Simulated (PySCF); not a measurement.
In(H)2(Cl)(OMe2) (C2H8ClInO), SMILES O(C)C.[Cl][InH2] (of its parts, which are bonded in the computed structure), neutral, multiplicity 1. Atoms are numbered in the order given.

```xyz
13

In    -0.5823    -0.7567     0.0000
H     -1.2171    -0.9633    -1.5983
H     -1.2171    -0.9633     1.5983
Cl     1.8474    -0.7855     0.0000
C      0.1377     2.1426     1.1915
O     -0.4719     1.6297     0.0000
C      0.1377     2.1426    -1.1915
H      0.0707     3.2517     1.2004
H     -0.4273     1.7318     2.0488
H      1.1993     1.8202     1.2587
H      1.1993     1.8202    -1.2587
H      0.0707     3.2517    -1.2004
H     -0.4273     1.7318    -2.0488
```

Geometry: PBE-D3(BJ)/def2-SVP. The def2 effective core potentials stand for the cores of In; spin–orbit coupling is left out.

Computed with ωB97X/def2-TZVP run with PySCF.

Symmetry labels are those of the subgroup Cs that the program uses (full group Cs).

Computed valence orbital energies around the gap with their symmetry:
```tsv
orbital	symmetry	energy (eV)
HOMO−7	A'	-14.34
HOMO−6	A"	-13.99
HOMO−5	A'	-12.96
HOMO−4	A'	-11.41
HOMO−3	A"	-11.25
HOMO−2	A'	-10.90
HOMO−1	A'	-10.51
HOMO	A"	-10.08
LUMO	A'	1.14
LUMO+1	A'	1.86
LUMO+2	A'	2.36
LUMO+3	A"	2.99
```
